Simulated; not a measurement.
All-electron atom: Es73+ in [Ar] 3d8 (the NIST ground configuration). Method: scalar-relativistic Kohn-Sham, PBE, spin-unpolarised, spherical densities, point nucleus; computed with a radial shooting solver on a logarithmic mesh with Libxc functionals.

Unscreened Slater integrals over Kohn-Sham orbitals (eV). Empty in this configuration: 4s.

integral,value
"F0(3d,3d)",204.09
"F2(3d,3d)",105.16
"F4(3d,3d)",67.950
"F0(3d,3p)",191.01
"F2(3d,3p)",91.741
"G1(3d,3p)",98.990
"G3(3d,3p)",65.992
"F0(3d,3s)",194.93
"G2(3d,3s)",82.957
"F0(3d,2p)",259.10
"F2(3d,2p)",76.965
"G1(3d,2p)",72.111
"G3(3d,2p)",41.426
"F0(3d,4s)",120.92
"G2(3d,4s)",12.441
"F0(3p,3p)",183.72
"F2(3p,3p)",91.299
"F0(3p,3s)",186.59
"G1(3p,3s)",121.62
"F0(3p,2p)",244.54
"F2(3p,2p)",61.871
"G0(3p,2p)",25.251
"G2(3p,2p)",27.735
"F0(3p,4s)",118.75
"G1(3p,4s)",12.819
"F0(3s,3s)",190.03
"F0(3s,2p)",247.90
"G1(3s,2p)",26.222
"F0(3s,4s)",119.58
"G0(3s,4s)",9.7903
"F0(2p,2p)",511.90
"F2(2p,2p)",239.43
"F0(2p,4s)",137.57
"G1(2p,4s)",7.7439
"F0(4s,4s)",97.431

Derived for the open shells (J is the average intra-shell exchange parameter used in DFT+U). 3d: Racah B = F2/49 - 5 F4/441 = 1.376 eV, C = 35 F4/441 = 5.393 eV, C/B = 3.92, F4/F2 = 0.646, J = (F2 + F4)/14 = 12.37 eV.

The calculation behind this needed 0.08 s (wall time) on one thread (processor not recorded).
